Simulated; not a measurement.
**Worked example: the step energy**

An elementary step of CH8Cl2OSi2, closed shell (CH₆Cl₂Si₂ ([CH3][Si]([SiH3])([Cl])[Cl]) + H₂O → CH₄Cl₂OSi ([CH3][Si]([OH])([Cl])[Cl]) + SiH₄; Si–Si, H–O broken or loosened, Si–O, Si–H formed or tightened). “Start” and “end” are the PBE0-D4/def2-TZVP structures reached by relaxing down either side of its saddle point, with the molecules still in contact.

Program: an electronic-structure code. Basis: def2-TZVPP and def2-QZVPP. Cores are frozen in the correlated methods.

Energies in eV:

| quantity | end | start |
| --- | --- | --- |
| Hartree–Fock, triple zeta (X = 3) | -43933.45789 | -43932.07791 |
| Hartree–Fock, quadruple zeta (X = 4) | -43934.80517 | -43933.40190 |
| MP2 correlation, X = 3 | -28.80822 | -29.07322 |
| MP2 correlation, X = 4 | -31.27712 | -31.57556 |
| CCSD(T) correlation, X = 3 | -32.10923 | -32.41012 |

Q: Work out the step energy at the basis limit: extrapolate Hartree–Fock as E(X) = E∞ + A exp(−7.88 √X) and the MP2 correlation as E(X) = E∞ + B X^−2.97 (the exponents that Neese and Valeev fitted for def2-TZVPP and QZVPP), then add CCSD(T) − MP2 in triple zeta.

A: Each step is linear, so take the differences first (end − start): Hartree–Fock -1.37998 (X = 3) and -1.40327 (X = 4); MP2 correlation 0.26500 and 0.29844; CCSD(T) correlation 0.30089.
Two points give E∞ = E(4) + w [E(4) − E(3)], with w = 1/(exp(7.88 (2 − √3)) − 1) = 0.1377 for Hartree–Fock and w = 1/((4/3)^2.97 − 1) = 0.7407 for the correlation.
Hartree–Fock: -1.40327 + 0.1377 × (-0.02329) = -1.4065 eV.
MP2 correlation: 0.29844 + 0.7407 × 0.03344 = 0.3232 eV.
CCSD(T) − MP2: 0.30089 − 0.26500 = 0.0359 eV.
Sum: -1.4065 + 0.3232 + 0.0359 = -1.0474 eV, or -24.15 kcal/mol. Plain CCSD(T) in triple zeta gives -1.0791 eV, so the larger basis shifts the result by 0.0317 eV.

T1 diagnostic: at most 0.012.

Labels in which every atom is bracketed show which atoms are joined, not bond orders.

For scale, one of the runs: CCSD(T)/def2-TZVPP, 342 basis functions, launched by `dft run in.yaml --threads 4 --pin off --events-out ev --progress --plain --max-ram 66560MiB --backend cuda --devices 0, --max-vram 37GiB`. Time: 15 s of wall clock on 4 CPU threads of an AMD EPYC 7R13 and a share of one NVIDIA H100; the host was shared. Peak host memory: 0.86 GiB.
